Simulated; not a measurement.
Two isomers of C3H3F3O: A = `FC[C@@]1(F)O[C@H]1F`, B = `FC(F)[C@H]1O[C@H]1F`.

Calculated with an electronic-structure code (gas phase, PBE0-D4/def2-TZVP geometries, no zero-point term in ΔE). CCSD(T)/CBS adds triple-zeta CCSD(T) − MP2 to the extrapolated MP2 energy (def2 sets, frozen cores). DFT in def2-TZVPP. B3LYP here is the variant with VWN-RPA as its local correlation; programs differ in this. One conformer a species, not always the lowest.

Problem. Which is lower in electronic energy at CCSD(T)/CBS, and by how much? (Estimate.)

Solution. The calculation gave: B, by 10.2 kJ/mol.

Problem. Give E(B) − E(A) in kJ/mol with BLYP-D4, B2PLYP, CCSD/def2-TZVPP, B3LYP-D4, PBE0-D4, r2SCAN-D4, HF/def2-TZVPP. (Estimate.)

Solution. The program gave: BLYP-D4 -7.5, B2PLYP -9.7, CCSD/def2-TZVPP -10.9, B3LYP-D4 -8.3, PBE0-D4 -8.4, r2SCAN-D4 -8.5, HF/def2-TZVPP -11.7. None reverses the order clearly.

Problem. Does the order hold for the free energy at 298.15 K (harmonic terms from PBE0-D4)? (An estimate is asked.)

Solution. The calculation gave: Yes: G(B) − G(A) = -9.7 kJ/mol, for one conformer each.

Largest T1 diagnostic: 0.012.

Leaving LDA and LC-ωPBE aside and taking each functional with its dispersion term where it has one, the values, not all of them listed here, spread over 3.1 kJ/mol, from PBE-QIDH to revPBE-D4.

Wall times of runs on species here (10 atoms): BLYP-D4/def2-TZVPP single point (2 runs), 2 to 5.5 s each; PBE0-D4/def2-TZVPP single point (2 runs), 3 to 8.1 s each; B3LYP-D4/def2-TZVPP single point (2 runs), 4.6 to 12 s each; CCSD(T)/def2-TZVPP single point (2 runs), 6.3 to 7.5 min each. They ran on 4 threads of Intel Xeon at 2.5 GHz (where recorded). Some hosts were shared, so the times are rough. The program was a development build.
